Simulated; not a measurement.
Level of theory: PBE0-D3(BJ)/def2-TZVP. In this run the bonds changed from the drawn structure B1=[SiH]C1. No frequencies were computed at this level; a stability line speaks of the orbitals, not of the geometry.

Input:
```yaml
crystal:
  periodic: [false, false, false]
  atoms:
    - { symbol: B, position_ang: [-0.135205, 1.297948, -0.376469] }
    - { symbol: Si, position_ang: [1.088117, 0.022917, 0.013122] }
    - { symbol: C, position_ang: [-0.768174, -0.103473, -0.005106] }
    - { symbol: H, position_ang: [2.431757, -0.485324, 0.193021] }
    - { symbol: H, position_ang: [-1.325567, -0.642768, -0.812241] }
    - { symbol: H, position_ang: [-1.290927, -0.0893, 0.987673] }
basis:
  gaussian: { orbitals: def2-tzvp }
hamiltonian:
  xc: pbe0
  dispersion: d3bj
relax:
  max_steps: 150
```

Output:

```
[...]
749 factors; their error is unknown
mean field -9630.08623674 eV, -353.8991416931 hartree, gradient 1.3e-5 eV, S^2 0.000000; 0 other end points of the search recorded, 0 dependent functions left out
reference -9630.08626418 eV, -353.8991427016 hartree; 14, 14 occupied and 103, 103 virtual orbitals, 749 factors
relax step   4: F+E_penalty+E_count = -9630.18780434 eV  Δ(F+E_penalty+E_count) = -3.995e-1 eV  max|allowed force component| = 1.717e0 eV/Å  Δτ_max = 0.2000 Å  (37 SCF iters, accepted)
these checks for a lower state are left out or cut short: starts, cluster_reference, orbital_swaps, neighbouring_geometries, increment
749 factors; their error is unknown
mean field evaluation 64: about -9630.4355 eV, gradient 9.4e-5 eV
mean field -9630.43554155 eV, -353.9119784083 hartree, gradient 2.3e-5 eV, S^2 0.000000; 0 other end points of the search recorded, 0 dependent functions left out
reference -9630.43556871 eV, -353.9119794063 hartree; 14, 14 occupied and 103, 103 virtual orbitals, 749 factors
relax step   5: F+E_penalty+E_count = -9630.53982617 eV  Δ(F+E_penalty+E_count) = -3.520e-1 eV  max|allowed force component| = 9.121e-1 eV/Å  Δτ_max = 0.1901 Å  (35 SCF iters, accepted)
these checks for a lower state are left out or cut short: starts, cluster_reference, orbital_swaps, neighbouring_geometries, increment
749 factors; their error is unknown
mean field -9630.69736292 eV, -353.9216001663 hartree, gradient 2.2e-5 eV, S^2 0.000000; 0 other end points of the search recorded, 0 dependent functions left out
reference -9630.69738979 eV, -353.9216011535 hartree; 14, 14 occupied and 103, 103 virtual orbitals, 749 factors
relax step   6: F+E_penalty+E_count = -9630.80503884 eV  Δ(F+E_penalty+E_count) = -2.652e-1 eV  max|allowed force component| = 9.332e-1 eV/Å  Δτ_max = 0.1999 Å  (35 SCF iters, accepted)
these checks for a lower state are left out or cut short: starts, cluster_reference, orbital_swaps, neighbouring_geometries, increment
749 factors; their error is unknown
mean field -9630.86223649 eV, -353.9276591581 hartree, gradient 2.3e-5 eV, S^2 0.000000; 0 other end points of the search recorded, 0 dependent functions left out
reference -9630.86226309 eV, -353.9276601355 hartree; 14, 14 occupied and 103, 103 virtual orbitals, 749 factors
relax step   7: F+E_penalty+E_count = -9630.97063180 eV  Δ(F+E_penalty+E_count) = -1.656e-1 eV  max|allowed force component| = 1.104e0 eV/Å  Δτ_max = 0.1958 Å  (35 SCF iters, accepted)
these checks for a lower state are left out or cut short: starts, cluster_reference, orbital_swaps, neighbouring_geometries, increment
749 factors; their error is unknown
mean field -9630.89221092 eV, -353.9287606981 hartree, gradient 2.4e-5 eV, S^2 0.000000; 0 other end points of the search recorded, 0 dependent functions left out
reference -9630.89223756 eV, -353.9287616770 hartree; 14, 14 occupied and 103, 103 virtual orbitals, 749 factors
relax step   8: F+E_penalty+E_count = -9630.99938264 eV  Δ(F+E_penalty+E_count) = -2.875e-2 eV  max|allowed force component| = 2.166e0 eV/Å  Δτ_max = 0.1950 Å  (37 SCF iters, accepted)
these checks for a lower state are left out or cut short: starts, cluster_reference, orbital_swaps, neighbouring_geometries, increment
749 factors; their error is unknown
mean field evaluation 96: about -9631.0743 eV, gradient 3.7e-3 eV
mean field -9631.07429605 eV, -353.9354522034 hartree, gradient 8.6e-6 eV, S^2 0.000000; 0 other end points of the search recorded, 0 dependent functions left out
reference -9631.07432245 eV, -353.9354531735 hartree; 14, 14 occupied and 103, 103 virtual orbitals, 749 factors
relax step   9: F+E_penalty+E_count = -9631.18193845 eV  Δ(F+E_penalty+E_count) = -1.826e-1 eV  max|allowed force component| = 8.204e-1 eV/Å  Δτ_max = 0.1993 Å  (30 SCF iters, accepted)
these checks for a lower state are left out or cut short: starts, cluster_reference, orbital_swaps, neighbouring_geometries, increment
749 factors; their error is unknown
mean field -9631.06165643 eV, -353.9349877056 hartree, gradient 2.2e-5 eV, S^2 0.000000; 0 other end points of the search recorded, 0 dependent functions left out
reference -9631.06168273 eV, -353.9349886723 hartree; 14, 14 occupied and 103, 103 virtual orbitals, 749 factors
relax step  10: F+E_penalty+E_count = -9631.16834788 eV  Δ(F+E_penalty+E_count) = +1.359e-2 eV  max|allowed force component| = 2.398e0 eV/Å  Δτ_max = 0.1945 Å  (35 SCF iters, rejected (line search))
these checks for a lower state are left out or cut short: starts, cluster_reference, orbital_swaps, neighbouring_geometries, increment
749 factors; their error is unknown
mean field -9631.14839160 eV, -353.9381751646 hartree, gradient 1.9e-5 eV, S^2 0.000000; 0 other end points of the search recorded, 0 dependent functions left out
reference -9631.14841782 eV, -353.9381761279 hartree; 14, 14 occupied and 103, 103 virtual orbitals, 749 factors
relax step  11: F+E_penalty+E_count = -9631.25533029 eV  Δ(F+E_penalty+E_count) = -7.339e-2 eV  max|allowed force component| = 3.289e-1 eV/Å  Δτ_max = 0.0955 Å  (30 SCF iters, accepted)
these checks for a lower state are left out or cut short: starts, cluster_reference, orbital_swaps, neighbouring_geometries, increment
749 factors; their error is unknown
mean field -9631.19633690 eV, -353.9399371218 hartree, gradient 1.4e-5 eV, S^2 0.000000; 0 other end points of the search recorded, 0 dependent functions left out
reference -9631.19636299 eV, -353.9399380804 hartree; 14, 14 occupied and 103, 103 virtual orbitals, 749 factors
relax step  12: F+E_penalty+E_count = -9631.30229498 eV  Δ(F+E_penalty+E_count) = -4.696e-2 eV  max|allowed force component| = 3.316e-1 eV/Å  Δτ_max = 0.0998 Å  (31 SCF iters, accepted)
these checks for a lower state are left out or cut short: starts, cluster_reference, orbital_swaps, neighbouring_geometries, increment
749 factors; their error is unknown
mean field evaluation 128: about -9631.2585 eV, gradient 2.1e-5 eV
mean field -9631.25847803 eV, -353.9422207663 hartree, gradient 2.1e-5 eV, S^2 0.000000; 0 other end points of the search recorded, 0 dependent functions left out
reference -9631.25850433 eV, -353.9422217327 hartree; 14, 14 occupied and 103, 103 virtual orbitals, 749 factors
relax step  13: F+E_penalty+E_count = -9631.36256621 eV  Δ(F+E_penalty+E_count) = -6.027e-2 eV  max|allowed force component| = 3.288e-1 eV/Å  Δτ_max = 0.1462 Å  (35 SCF iters, accepted)
these checks for a lower state are left out or cut short: starts, cluster_reference, orbital_swaps, neighbouring_geometries, increment
749 factors; their error is unknown
mean field -9631.28269872 eV, -353.9431108600 hartree, gradient 2.4e-5 eV, S^2 0.000000; 0 other end points of the search recorded, 0 dependent functions left out
reference -9631.28272518 eV, -353.9431118326 hartree; 14, 14 occupied and 103, 103 virtual orbitals, 749 factors
relax step  14: F+E_penalty+E_count = -9631.38431483 eV  Δ(F+E_penalty+E_count) = -2.175e-2 eV  max|allowed force component| = 1.215e0 eV/Å  Δτ_max = 0.1924 Å  (34 SCF iters, accepted)
these checks for a lower state are left out or cut short: starts, cluster_reference, orbital_swaps, neighbouring_geometries, increment
749 factors; their error is unknown
mean field -9631.39570240 eV, -353.9472636687 hartree, gradient 2.3e-5 eV, S^2 0.000000; 0 other end points of the search recorded, 0 dependent functions left out
reference -9631.39572869 eV, -353.9472646350 hartree; 14, 14 occupied and 103, 103 virtual orbitals, 749 factors
relax step  15: F+E_penalty+E_count = -9631.49749445 eV  Δ(F+E_penalty+E_count) = -1.132e-1 eV  max|allowed force component| = 9.636e-1 eV/Å  Δτ_max = 0.1322 Å  (36 SCF iters, accepted)
these checks for a lower state are left out or cut short: starts, cluster_reference, orbital_swaps, neighbouring_geometries, increment
749 factors; their error is unknown
mean field -9631.45103703 eV, -353.9492971787 hartree, gradient 2.2e-5 eV, S^2 0.000000; 0 other end points of the search recorded, 0 dependent functions left out
reference -9631.45106288 eV, -353.9492981287 hartree; 14, 14 occupied and 103, 103 virtual orbitals, 749 factors
relax step  16: F+E_penalty+E_count = -9631.54477685 eV  Δ(F+E_penalty+E_count) = -4.728e-2 eV  max|allowed force component| = 8.257e-1 eV/Å  Δτ_max = 0.1952 Å  (36 SCF iters, accepted)
these checks for a lower state are left out or cut short: starts, cluster_reference, orbital_swaps, neighbouring_geometries, increment
749 factors; their error is unknown
mean field -9631.39959379 eV, -353.9474066748 hartree, gradient 2.2e-5 eV, S^2 0.000000; 0 other end points of the search recorded, 0 dependent functions left out
reference -9631.39961953 eV, -353.9474076207 hartree; 14, 14 occupied and 103, 103 virtual orbitals, 749 factors
relax step  17: F+E_penalty+E_count = -9631.49518209 eV  Δ(F+E_penalty+E_count) = +4.959e-2 eV  max|allowed force component| = 3.884e-1 eV/Å  Δτ_max = 0.2000 Å  (32 SCF iters, rejected (line search))
these checks for a lower state are left out or cut short: starts, cluster_reference, orbital_swaps, neighbouring_geometries, increment
749 factors; their error is unknown
mean field evaluation 160: about -9631.4382 eV, gradient 2.5e0 eV
mean field -9631.48444645 eV, -353.9505249525 hartree, gradient 1.0e-5 eV, S^2 0.000000; 0 other end points of the search recorded, 0 dependent functions left out
reference -9631.48447227 eV, -353.9505259012 hartree; 14, 14 occupied and 103, 103 virtual orbitals, 749 factors
relax step  18: F+E_penalty+E_count = -9631.58031029 eV  Δ(F+E_penalty+E_count) = -3.553e-2 eV  max|allowed force component| = 1.359e-1 eV/Å  Δτ_max = 0.0460 Å  (32 SCF iters, accepted)
these checks for a lower state are left out or cut short: starts, cluster_reference, orbital_swaps, neighbouring_geometries, increment
749 factors; their error is unknown
mean field -9631.48473423 eV, -353.9505355279 hartree, gradient 2.5e-5 eV, S^2 0.000000; 0 other end points of the search recorded, 0 dependent functions left out
reference -9631.48476004 eV, -353.9505364765 hartree; 14, 14 occupied and 103, 103 virtual orbitals, 749 factors
relax step  19: F+E_penalty+E_count = -9631.58051030 eV  Δ(F+E_penalty+E_count) = -2.000e-4 eV  max|allowed force component| = 1.365e-1 eV/Å  Δτ_max = 0.0029 Å  (33 SCF iters, accepted)
these checks for a lower state are left out or cut short: starts, cluster_reference, orbital_swaps, neighbouring_geometries, increment
749 factors; their error is unknown
mean field -9631.48887178 eV, -353.9506875804 hartree, gradient 2.0e-5 eV, S^2 0.000000; 0 other end points of the search recorded, 0 dependent functions left out
reference -9631.48889758 eV, -353.9506885285 hartree; 14, 14 occupied and 103, 103 virtual orbitals, 749 factors
relax step  20: F+E_penalty+E_count = -9631.58411602 eV  Δ(F+E_penalty+E_count) = -3.606e-3 eV  max|allowed force component| = 7.006e-2 eV/Å  Δτ_max = 0.0363 Å  (33 SCF iters, accepted)
these checks for a lower state are left out or cut short: starts, cluster_reference, orbital_swaps, neighbouring_geometries, increment
749 factors; their error is unknown
mean field -9631.48986958 eV, -353.9507242488 hartree, gradient 2.5e-5 eV, S^2 0.000000; 0 other end points of the search recorded, 0 dependent functions left out
reference -9631.48989539 eV, -353.9507251971 hartree; 14, 14 occupied and 103, 103 virtual orbitals, 749 factors
relax step  21: F+E_penalty+E_count = -9631.58440231 eV  Δ(F+E_penalty+E_count) = -2.863e-4 eV  max|allowed force component| = 3.394e-2 eV/Å  Δτ_max = 0.0187 Å  (33 SCF iters, accepted)
these checks for a lower state are left out or cut short: starts, cluster_reference, orbital_swaps, neighbouring_geometries, increment
749 factors; their error is unknown
mean field evaluation 192: about -9631.4893 eV, gradient 2.3e-3 eV
mean field -9631.48928548 eV, -353.9507027836 hartree, gradient 2.6e-5 eV, S^2 0.000000; 0 other end points of the search recorded, 0 dependent functions left out
reference -9631.48931129 eV, -353.9507037319 hartree; 14, 14 occupied and 103, 103 virtual orbitals, 749 factors
relax step  22: F+E_penalty+E_count = -9631.58430797 eV  Δ(F+E_penalty+E_count) = +9.435e-5 eV  max|allowed force component| = 2.231e-2 eV/Å  Δτ_max = 0.0146 Å  (33 SCF iters, rejected (line search))
these checks for a lower state are left out or cut short: starts, cluster_reference, orbital_swaps, neighbouring_geometries, increment
749 factors; their error is unknown
mean field -9631.48964444 eV, -353.9507159750 hartree, gradient 2.6e-5 eV, S^2 0.000000; 0 other end points of the search recorded, 0 dependent functions left out
reference -9631.48967025 eV, -353.9507169235 hartree; 14, 14 occupied and 103, 103 virtual orbitals, 749 factors
relax step  23: F+E_penalty+E_count = -9631.58452982 eV  Δ(F+E_penalty+E_count) = -1.275e-4 eV  max|allowed force component| = 1.893e-3 eV/Å  Δτ_max = 0.0071 Å  (33 SCF iters, accepted)
749 factors; their error is unknown
mean field -9631.48964444 eV, -353.9507159750 hartree, gradient 3.9e-5 eV, S^2 0.000000; 1 other end points of the search recorded, 0 dependent functions left out
reference -9631.48967025 eV, -353.9507169235 hartree; 14, 14 occupied and 103, 103 virtual orbitals, 749 factors
Total energy: -9631.58455563 eV, -353.9542038970 hartree
Atom 0 at     0.363428     0.291930     0.263426 Å, force     0.001892     0.000025     0.000265 eV/Å
Atom 1 at     2.113918     0.777897     0.618204 Å, force    -0.001663    -0.000574    -0.000598 eV/Å
Atom 2 at    -0.953558    -0.135124    -0.063634 Å, force    -0.000575    -0.000348    -0.000312 eV/Å
Atom 3 at     1.478719    -0.325256    -0.434733 Å, force     0.000862     0.000451     0.000317 eV/Å
Atom 4 at    -1.173747    -0.896227    -0.805716 Å, force    -0.000365     0.000551     0.000554 eV/Å
Atom 5 at    -1.828759     0.286779     0.422452 Å, force    -0.000152    -0.000105    -0.000226 eV/Å
Dipole moment:    -0.029949    -0.009978    -0.007656 e Å
```

Cost: very roughly 40 core-seconds.
